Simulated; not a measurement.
All-electron atom: the osmium ion Os14+ in [Kr] 4d10 4f14 5s1.75 5d0.25 (fractional occupations, a model configuration).

All-electron calculation, Dirac Kohn-Sham, PBE, spin-unpolarised, spherical densities, point nucleus; open shells are shared between the two j in proportion to 2j + 1. Program: a radial shooting solver on a logarithmic mesh with Libxc functionals.

Energy parts (eV):
part                       energy
total                  -468475.61
kinetic                 532113.10
electron-nucleus      -1156913.38
Hartree                 165341.75
exchange-correlation     -9017.07

Orbitals (lengths in bohr, moments of r in powers of bohr):
\begin{tabular}{lrrrr}
orbital & occ. & eigenvalue (eV) & <r^4> & <r^2> \\ \hline
1s1/2 & 2 & -74053.36 & 5.119e-07 & 0.0004332 \\
2s1/2 & 2 & -13115.92 & 0.00007574 & 0.006580 \\
2p1/2 & 2 & -12568.44 & 0.00004539 & 0.004682 \\
2p3/2 & 4 & -11036.31 & 0.00006773 & 0.005877 \\
3s1/2 & 2 & -3259.121 & 0.002777 & 0.04284 \\
3p1/2 & 2 & -3014.554 & 0.002439 & 0.03921 \\
3p3/2 & 4 & -2680.130 & 0.003278 & 0.04572 \\
3d3/2 & 4 & -2271.409 & 0.002202 & 0.03527 \\
3d5/2 & 6 & -2198.906 & 0.002409 & 0.03705 \\
4s1/2 & 2 & -898.9448 & 0.06363 & 0.2098 \\
4p1/2 & 2 & -796.1843 & 0.06862 & 0.2151 \\
4p3/2 & 4 & -717.3590 & 0.09129 & 0.2485 \\
4d3/2 & 4 & -548.6601 & 0.1108 & 0.2649 \\
4d5/2 & 6 & -533.9448 & 0.1206 & 0.2766 \\
4f5/2 & 6 & -318.7230 & 0.2059 & 0.3283 \\
4f7/2 & 8 & -315.7233 & 0.2146 & 0.3356 \\
5s1/2 & 1.75 & -338.0936 & 1.228 & 0.9433 \\
5d3/2 & 0.1 & -227.8303 & 2.987 & 1.456 \\
5d5/2 & 0.15 & -224.7724 & 3.160 & 1.499 \\
\end{tabular}

The highest occupied level is 5d5/2 at -224.77 eV. The density falls to 0.001 e/bohr^3 at r = 1.98 bohr. Summed over all electrons, <r^2> = 12.00 bohr^2, which gives a Langevin (diamagnetic) susceptibility term of -9.5 x 10^-6 cm^3/mol.

Time and hardware: the calculation behind this needed 0.15 s on one thread (processor not recorded).
